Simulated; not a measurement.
Ideal-gas functions of CH3ClOSi2 (`O=C1[SiH2][SiH]1Cl`) at 400 K and 1 bar, from a frequency run at PBE0-D4/def2-TZVP.

Molar mass 122.66 g/mol, point group C1 (symmetry number 1), electronic degeneracy 1, moments of inertia 125.031, 354.348, 423.493 u Å². Harmonic wavenumbers (cm⁻¹, unscaled): 87, 99, 295, 321, 356, 373, 461, 583, 593, 643, 671, 780, 866, 1379, 1631, 1805, 2038, 2224.

Use S(trans) = R[1.5 ln M + 2.5 ln T − 1.1517]; rotational temperatures θ = 24.2544 K / I; S(rot) = R[ln(√π/σ · √(T³/θAθBθC)) + 1.5]; for each mode x = 1.438777 ν̃/T, S = R[x/(eˣ − 1) − ln(1 − e⁻ˣ)] and H = RT x/(eˣ − 1); 1 cm⁻¹ = 0.0119627 kJ/mol; R = 8.31446 J/(mol·K).

**Question.** By hand: the entropy, in J/(mol·K).

**Answer.** Translation 174.9. Rotation: θ = 0.194, 0.0684, 0.0573 K, giving 121.8. Vibration, mode by mode: 18.01, 16.94, 8.20, 7.57, 6.80, 6.47, 5.00, 3.53, 3.43, 2.98, 2.75, 2.02, 1.58, 0.35, 0.16, 0.09, 0.05, 0.03, in all 86.0. Electronic 0.0. Sum 382.7 J/(mol·K).

**Question.** By hand: H − E and G − E in kJ/mol, counted from the electronic energy.

**Answer.** Zero-point energy ½ × 15205 × 0.0119627 = 90.9; thermal vibration 18.6; translation, rotation and pV give 4 RT = 13.3. H − E = 122.8 kJ/mol, and G − E = 122.8 − 400 × 382.7/1000 = -30.3 kJ/mol.

Vibration gives 22 % of the entropy, 35.0 J/(mol·K) of it from the modes under 150 cm⁻¹: soft modes count most, and the harmonic formula is weakest for them. The sum counts one conformer and one mirror image; others add a mixing term.

Wall-clock times of runs on this molecule (8 atoms): PBE0-D4/def2-TZVP relaxation, 1.7 min; PBE0-D4/def2-TZVP vibrational analysis, 2.5 min. They ran on 2 threads of AMD EPYC 9R14. The hosts were shared, and the program was a development build.
